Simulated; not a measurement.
Po I, configuration [Hg] 6p4 (the NIST ground configuration).

All-electron calculation, Dirac Kohn-Sham, LDA (Slater exchange, Perdew-Wang correlation), spin-unpolarised, spherical densities, point nucleus; open shells are shared between the two j in proportion to 2j + 1; speed of light set to 274.072 atomic units (2 times the physical value, a model run). Program: a radial shooting solver on a logarithmic mesh with Libxc functionals.

Energy parts (hartree):
total: -21004.6535
kinetic: 21696.0504
electron-nucleus: -50600.5360
Hartree: 8273.3540
exchange-correlation: -373.5220

Orbitals (lengths in bohr, moments of r in powers of bohr):
orbital     occ.  eigenvalue (hartree)       <r^4>  small-component weight
1s1/2          2             -3128.503   4.331e-07                2.37e-02
2s1/2          2             -537.8088  0.00006712                5.33e-03
2p1/2          2             -518.2691  0.00004128                5.36e-03
2p3/2          4             -499.8979  0.00004603                5.20e-03
3s1/2          2             -129.9440    0.002271                1.81e-03
3p1/2          2             -120.6733    0.001983                1.80e-03
3p3/2          4             -116.6006    0.002148                1.76e-03
3d3/2          4             -99.71555    0.001402                1.73e-03
3d5/2          6             -98.66407    0.001440                1.72e-03
4s1/2          2             -29.72270     0.04812                6.21e-04
4p1/2          2             -25.62312     0.05072                5.99e-04
4p3/2          4             -24.62465     0.05474                5.81e-04
4d3/2          4             -17.23262     0.06138                5.34e-04
4d5/2          6             -17.00327     0.06293                5.28e-04
4f5/2          6              -7.03332     0.08378                4.43e-04
4f7/2          8              -6.97556     0.08492                4.41e-04
5s1/2          2              -5.28416       1.076                1.73e-04
5p1/2          2              -3.85222       1.432                1.53e-04
5p3/2          4              -3.65315       1.561                1.47e-04
5d3/2          4              -1.36634       3.850                1.01e-04
5d5/2          6              -1.33419       3.986                9.98e-05
6s1/2          2              -0.51913       50.75                2.79e-05
6p1/2    1.33333              -0.22944       133.7                1.77e-05
6p3/2    2.66667              -0.21127       152.5                1.65e-05
7s1/2          0              -0.01814        8806                2.33e-06

The highest occupied level is 6p3/2 at -5.749 eV. The density falls to 0.001 e/bohr^3 at r = 4.79 bohr.

Run time: the run behind this took 0.18 s on one thread (processor not recorded).
